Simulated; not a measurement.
The gradient vanishes at this geometry of GaHF (point group Cs).

```xyz
3

Ga     0.5345     0.0000     0.0897
H     -0.4293     0.0000     1.3688
F     -0.3104     0.0000    -1.4585
```
Charge 0, spin multiplicity 2.

Problem. Is this stationary point a minimum or a saddle point for frozen-core CCSD(T)/def2-TZVP, unrestricted? Give the evidence from the Hessian.

Solution. Minimum. Harmonic wavenumbers (cm⁻¹): 545, 665, 1766. At this point <S²> of the reference = 0.76.
